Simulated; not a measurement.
Values are calculated unless marked as measured or tabulated.
Correlation energies from several functionals, in hartree. Species: Mo [Kr] 4d5 5s1; Sr [Kr] 5s2. Level of theory: non-relativistic Kohn-Sham, exchange-only PBE, spin-polarised, spherical densities, point nucleus (a radial shooting solver on a logarithmic mesh with Libxc functionals). Every spin shell is full or empty, so the densities are truly spherical. Functionals are evaluated on that one density, not self-consistently.

\begin{tabular}{lrr}
functional & Mo & Sr \\ \hline
PW92 & -3.8119 & -3.4390 \\
VWN5 & -3.8295 & -3.4542 \\
Chachiyo & -3.7561 & -3.3904 \\
PBE & -2.0778 & -1.8461 \\
PBEsol & -2.3656 & -2.1112 \\
LYP & -1.9974 & -1.8339 \\
TPSS & -2.0742 & -1.8506 \\
revTPSS & -2.1019 & -1.8804 \\
SCAN & -2.0842 & -1.8545 \\
r2SCAN & -2.1018 & -1.8701 \\
B95 & -2.5012 & -2.2292 \\
\end{tabular}

Time and hardware: two timed runs behind this needed 0.16 s of wall time each, on one thread (processor not recorded).
